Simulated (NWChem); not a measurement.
```tsv
	SMILES	formula	geometry optimised at
A	C[SiH2]I	CH5ISi	PBE-D3(BJ)/def2-SVP
B	[NH2][Zn][OH]	ZnNH3O	PBE0/def2-SVP
C	[Al]([CH3])([Br])[OH]	CH4AlBrO	PBE0/def2-SVP
D	CS[Te][SiH3]	CH6SSiTe	PBE-D3(BJ)/def2-SVP
```

Rank by dipole moment, lowest first, as NWChem gives it at PW6B95/def2-SVP; def2 core potentials past Kr. Flexible species stand in one conformer each, which need not be the lowest.

C (0.77 D), D (1.45 D), A (2.00 D), B (2.73 D)
